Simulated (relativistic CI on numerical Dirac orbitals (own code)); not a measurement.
## Slater and spin-orbit integrals, Db XXXVII

Method of calculation: Dirac-Coulomb-Breit CI, KLI orbitals optimised for each configuration, model QED (radiative potential, 1s self-energy scaled to tabulated hydrogen-like ionisation energies), unscaled Slater integrals (own radial code, finite nucleus).

Slater integrals F^k, G^k are unscaled and averaged over j, outside the closed core [Kr] 4d10 4f14; ζ comes from projecting the Hamiltonian with its Breit term on Σ l·s of the shell.

- 5s2.5p6.5d: ζ(5d) = 89607 cm⁻¹; <r>(5d) = 0.5777, <r^2>(5d) = 0.3754 (bohr units).
- 5s2.5p6.5f: ζ(5f) = 16165 cm⁻¹; <r>(5f) = 0.6075, <r^2>(5f) = 0.4185 (bohr units).
- 5s2.5p5.5d2: ζ(5p) = 880510, F^2(5d,5d) = 179200, F^4(5d,5d) = 124340, F^2(5p,5d) = 184390, G^1(5p,5d) = 227350, G^3(5p,5d) = 145670, ζ(5d) = 89891 cm⁻¹; <r>(5p) = 0.5338, <r^2>(5p) = 0.3196, <r>(5d) = 0.5774, <r^2>(5d) = 0.375 (bohr units).

(1) Give the Racah parameters of the d shell in 5s2.5p5.5d2.

Averages of the first 10 configurations, taken without configuration mixing, which lowers the lowest level and can move excited configurations by several eV; other configurations of the list can lie among them:

```tsv
Configuration	Parity	States	Average energy above the lowest level (eV)
5s2.5p6.5d	even	10	18.1
5s2.5p6.5f	odd	14	218.7
5s2.5p5.5d2	odd	270	235.7
5s2.5p6.5g	even	18	397.0
5s2.5p6.6s	even	2	269.4
5s2.5p5.5d.5f	even	840	434.5
5s.5p6.5d2	even	90	449.7
5s2.5p6.6p	odd	6	364.4
5s2.5p5.5d.5g	odd	1080	613.1
5s.5p6.5d.5f	odd	280	649.1
```

## Answers

(1) B = F²/49 − 5F⁴/441 = 2247 cm⁻¹ and C = 35F⁴/441 = 9869 cm⁻¹.

The calculation behind this needed 1.8 s (wall time) on one thread of Arm Neoverse V2. The host was shared with other jobs, which can slow a run.
